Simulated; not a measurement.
Reactions of Al₂H₅N, SMILES `[NH2][AlH][AlH2]`.

Computed with an electronic-structure code on PBE0-D4/def2-TZVP structures; ΔE is electronic, products minus reactants. CCSD(T)/CBS is the MP2 limit (def2-TZVPP, def2-QZVPP) plus CCSD(T) − MP2 in def2-TZVPP, frozen cores. This one scheme is used for every species. Double bonds are as drawn, so ΔE can hold a change between cis and trans. Functionals use def2-TZVPP. def2 core potentials past Kr. For Te outer-core shells are correlated without core-valence functions, which leaves a few kJ/mol of doubt a bond. Each species was taken in one conformer, which may not be the lowest.

| reaction | HF/CBS(def2) (kcal/mol) | ωB97X-V (kcal/mol) | PBE-D4 (kcal/mol) |
| --- | --- | --- | --- |
| `[NH2][AlH][AlH2]` + `C=CSC` → `C=[C]([AlH2])SC` + `[NH2][AlH2]` | -1.5 | -3.1 | -1.1 |
| `[NH2][AlH][AlH2]` + `N[SiH2]O[SiH3]` → `[AlH2][NH][SiH2]O[SiH3]` + `[NH2][AlH2]` | -26.6 | -25.4 | -21.8 |
| `[NH2][AlH][AlH2]` + `F/C=C\S` → `F/C=C/[S][AlH2]` + `[NH2][AlH2]` | -22.3 | -25.2 | -23.4 |
| `[NH2][AlH][AlH2]` + `CC1=CN1` → `CC1=[C]([AlH2])N1` + `[NH2][AlH2]` | -15.7 | -14.4 | -13.5 |
| `[NH2][AlH][AlH2]` + `[SiH3][TeH]` → `[NH2][AlH][SiH2][TeH]` + `[AlH3]` | -0.7 | -3.1 | -3.7 |
| `[NH2][AlH][AlH2]` + ethylmethylamine → `CC[N](C)[AlH2]` + `[NH2][AlH2]` | -19.5 | -21.7 | -19.4 |

(1) Give the CCSD(T)/CBS values in the same order. (Best estimate.)

Largest T1 diagnostic: 0.013, for `CC1=[C]([AlH2])N1`.

Answers

(1) Computed: -3.3, -25.8, -25.2, -14.5, -3.5, -22.1 kcal/mol.

Wall-clock times of runs on species here (4 to 15 atoms): PBE-D4/def2-TZVPP single point (15 runs), 0.4 to 11 s each; PBE0-D4/def2-TZVP vibrational analysis (12 runs), 6 s to 4.6 min each. They ran on 2 to 4 threads of various Arm Neoverse and Intel Xeon processors (where recorded). Some hosts were shared with other jobs. The program was a development build.
